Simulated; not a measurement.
The numbers below are computed, except where a source is named.
The dubnium ion Db3+, configuration [Rn] 5f13 6d2 7p1 (not the ground configuration). Level of theory: Dirac Kohn-Sham, LDA (Slater exchange, Perdew-Wang correlation), spin-unpolarised, spherical densities, point nucleus; open shells are shared between the two j in proportion to 2j + 1 (a radial shooting solver on a logarithmic mesh with Libxc functionals).

Normalised radial functions P(r) = r R(r) (large component), r in bohr:

```
   r/bohr * 6p3/2, o 5f5/2, + 5f7/2 (the largest magnitude, 1.18, reaches the edge; | marks zero, & curves that meet)
 0.002742                             &
 0.003217                             &
 0.003776                             &*
 0.004431                             &*
 0.005158                             &*
 0.006053                             &*
 0.007103                             &*
 0.008336                             & *
 0.009782                             & *
  0.01148                             &  *
  0.01336                             &  *
  0.01568                             &   *
   0.0184                             &   *
   0.0216                             &   *
  0.02534                             &    *
   0.0295                             &   *
  0.03462                             +o  *
  0.04063                             |& *
  0.04768                             |&
  0.05596                            *| &
  0.06566                          *  |  &
  0.07644                        *    |   +o
  0.08971                       *     |     +o
   0.1053                       *     |       +o
   0.1235                         *   |          &
    0.145                             *            &
   0.1701                             |   *         +o
   0.1981                             |      *       &
   0.2324                             |       *    &
   0.2727                             |     *  &
   0.3201                             |*o+
   0.3756                       o&    |
   0.4373               o + *         |
   0.5131        o+       *           |
   0.6022    &               *        |
   0.7067  &                         *|
   0.8293   &                         |       *
   0.9732      +o                     |                *
    1.133          +o                 |                     *
    1.329               +o            |                      *
     1.56                   +o        |                   *
    1.831                       &     |               *
    2.149                         +o  |          *
    2.521                           & |     *
    2.935                            &|  *
    3.445                             &*
    4.042                             &
    4.744                             &
    5.567                             &
    6.533                             &
    7.605                             &
    8.924                             &
    10.47                             &
```

6p3/2: eigenvalue -65.507 eV, 4 radial nodes at r = 0.0528, 0.147, 0.330, 0.721 bohr, <r> = 1.43 bohr, 90 % of the charge inside 2.05 bohr. 5f5/2: eigenvalue -61.853 eV, 1 radial node at r = 0.335 bohr, <r> = 0.867 bohr, 90 % of the charge inside 1.34 bohr. 5f7/2: eigenvalue -58.371 eV, 1 radial node at r = 0.341 bohr, <r> = 0.890 bohr, 90 % of the charge inside 1.38 bohr.

The run behind this took 0.26 s on one thread (processor not recorded).
